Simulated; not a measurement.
Reactions of C3H6O3 (`COCC(=O)O`).

Isolated molecules relaxed with PBE0-D4/def2-TZVP; ΔE leaves out vibrations. CCSD(T)/CBS is the MP2 limit (def2-TZVPP, def2-QZVPP) plus CCSD(T) − MP2 in def2-TZVPP, frozen cores. This one scheme is used for every species, atoms too. DFT in def2-TZVPP. B3LYP here is the variant with VWN-RPA as its local correlation; programs differ in this. No spin–orbit coupling; open shells (•) take unrestricted orbitals. Spin–orbit coupling would lower the free atoms: a little for C, O. One conformer a species, not always the lowest.

```
                                     reaction  ωB97M-V (kJ/mol)  B3LYP-D4 (kJ/mol)  ωB97X-V (kJ/mol)  HF/CBS(def2) (kJ/mol)  CCSD(T)/CBS(def2) (kJ/mol)
                    `COCC(=O)O` → `COC(=O)OC`               -28                -30               -31                    -42                         -26
         `COCC(=O)O` → `O=[C]O`• + `[CH2]OC`•               387                360               384                    284                         388
             `COCC(=O)O` → 3 C• + 6 H• + 3 O•              4961               4936              4953                   3436                        4940
`COCC(=O)O` + `O=CO` → `O=C(O)C(=O)O` + `COC`                24                 22                24                     28                          25
                      `COCC(=O)O` → `O=CCOCO`                76                 76                77                     73                          72
            `COCC(=O)O` + H₂ → `COCC=O` + H₂O                15                 15                17                     -2                           3
        `COCC(=O)O` + H₂O → `O=C(O)O` + `COC`               -22                -23               -24                    -39                         -12
 `COCC(=O)O` → `[CH2]` (triplet) + `COC(=O)O`               367                359               375                    212                         365
         `COCC(=O)O` + H₂ → `CC(=O)O` + CH₃OH              -103               -102              -101                   -122                        -106
  `COCC(=O)O` + `COC=O` → `COCCOC=O` + `O=CO`                 8                  7                 8                     15                           6
```

Largest T1 diagnostic: 0.022, for `O=[C]O`•.

Wall times of runs on species here (2 to 15 atoms): PBE0-D4/def2-TZVPP single point (18 runs), 0.05 to 3 s each on 2 to 4 threads, plus one NVIDIA H100 GPU for one of the runs; B97M-V/def2-TZVPP single point (15 runs), 0.15 to 9.5 s each on 2 to 4 threads; MP2/def2-QZVPP single point (12 runs), 5.5 to 33 s each on 2 to 4 threads, plus one NVIDIA H100 GPU for one of the runs; PBE0-D4/def2-TZVP vibrational analysis (15 runs), 0.15 s to 2 min each on 2 to 4 threads. They ran on various AMD EPYC and Arm Neoverse processors (where recorded). Some hosts and some GPUs were shared, so the times are rough. The program was a development build.
